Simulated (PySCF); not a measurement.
Lowest empty level (eV) of eight silicon and germanium compounds: PBE beside HF, computed with PySCF for isolated molecules in the bases named; differences from unrounded values. The eight are the first of their class met in an unordered collection, after screening for sound electronic states; none was chosen by its value. Each molecule has one DFT geometry for both levels.

```json
[
 {"molecule": "C₂H₇FSi₃, SMILES F[SiH2]C#C[SiH2][SiH3]", "basis": "def2-TZVP", "HF": "2.05"},
 {"molecule": "CH₆O₃Si₂, SMILES O=CO[SiH2][SiH2]O", "basis": "def2-TZVP", "HF": "2.64"},
 {"molecule": "CH₆Cl₂OSi₂, SMILES C[Si](Cl)(Cl)[SiH2]O", "basis": "def2-TZVP", "HF": "2.52"},
 {"molecule": "Si(H)2(Br)(OEt) (C2H7BrOSi), SMILES CCO[SiH2]Br", "basis": "def2-TZVP", "HF": "3.40"},
 {"molecule": "C₂H₅ClFNSi, SMILES C(/[Si@H](N)Cl)=C\\F", "basis": "def2-TZVP", "HF": "2.93"},
 {"molecule": "C2H7F2NSi, SMILES N[SiH2]CC(F)F", "basis": "def2-TZVP", "HF": "3.14"},
 {"molecule": "C3H4ClNSi, SMILES Cl[Si@H]1C=CC=N1", "basis": "def2-TZVP", "HF": "1.41"},
 {"molecule": "C3H9GeN, SMILES [CH3][GeH]1[CH2]N[CH2]1", "basis": "def2-TZVP", "HF": "3.59"}
]
```

Estimate the PBE values and say how PBE differs from HF over the set. (The exact figures need the calculation; the answer reports its results.)


| molecule | PBE | difference |
|---|---|---|
| C₂H₇FSi₃, SMILES F[SiH2]C#C[SiH2][SiH3] | -2.25 | -4.30 |
| CH₆O₃Si₂, SMILES O=CO[SiH2][SiH2]O | -1.84 | -4.49 |
| CH₆Cl₂OSi₂, SMILES C[Si](Cl)(Cl)[SiH2]O | -1.61 | -4.12 |
| Si(H)2(Br)(OEt) (C2H7BrOSi), SMILES CCO[SiH2]Br | -0.63 | -4.02 |
| C₂H₅ClFNSi, SMILES C(/[Si@H](N)Cl)=C\F | -1.56 | -4.49 |
| C2H7F2NSi, SMILES N[SiH2]CC(F)F | -0.39 | -3.53 |
| C3H4ClNSi, SMILES Cl[Si@H]1C=CC=N1 | -3.31 | -4.72 |
| C3H9GeN, SMILES [CH3][GeH]1[CH2]N[CH2]1 | 0.04 | -3.55 |
PBE lies below HF in 8 and above it in 0 of the eight; the mean signed difference is -4.15 and the largest -4.72 eV.
